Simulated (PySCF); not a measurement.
C4H9FOSi2.
Atom-mapped SMILES: `[CH3:1][O:2][C:3]1=[C:4]([CH3:5])[Si@@H:6]([F:7])[SiH2:8]1`

NICS is the negative of the GIAO shielding at a point without a nucleus: at the ring centre (0) and 1 Å above and below it (1); zz is the component along the ring normal. Level: GIAO PBE0/pcSseg-1 (PySCF, non-relativistic, gas phase) on the GFN2-xTB geometry, one conformer.

Ring bond lengths (Å), with Mayer bond orders in brackets: C3–C4 1.356 (1.68), C4–Si6 1.891 (0.89), Si6–Si8 2.315 (0.90), Si8–C3 1.914 (0.88).

**Question.** Give the NICS values of each ring in ppm.

**Answer.** 
```tsv
ring	type	NICS(0)	NICS(1), two faces	NICS(1)zz, two faces	rms pucker (Å)	centre to ring atoms, mean (Å)
C3–C4–Si6–Si8	4-membered ring with 2 Si; formal bonds 1 double, 3 single	-4.2	-3.3 / -5.5	4.1 / 0.3	0.00	1.31
```

**Question.** What can be read from them?

**Answer.** 
- C3–C4–Si6–Si8: mean NICS(1)zz 2.2 ppm, near zero. Si6, Si8 have four or more neighbours; no verdict on aromaticity is drawn. The two faces differ by 3.8 ppm, so no symmetry operation interchanges them.

**Question.** At the first NICS(1) probe listed for ring C3–C4–Si6–Si8, 1 Å off the ring, how large is the induced field along the normal in 9.4 T applied along it?

**Answer.** NICSzz × B0 = 4.1 ppm × 9.4 T = 39 μT, along the applied field.

**Question.** Give the inner angles of the rings and the Hirshfeld charges of the ring atoms.

**Answer.** 
- C3–C4–Si6–Si8: C3 105.5° (-0.013 e), C4 103.7° (-0.111 e), Si6 76.5° (+0.336 e), Si8 74.3° (+0.218 e); sum 360.0° against 360° for a flat convex ring.

The run took 57 s wall on one thread, Arm Neoverse N1 (aarch64), no GPU (shared host), and the process peaked at 0.80 GiB of memory. This is the whole shielding run at PBE0/pcSseg-1, SCF included.

Shape of the structure used: `[CH3:1][O:2][C:3]1=[C:4]([CH3:5])[Si@@H:6]([F:7])[SiH2:8]1`: C1–O2–C3–C4 -179°.
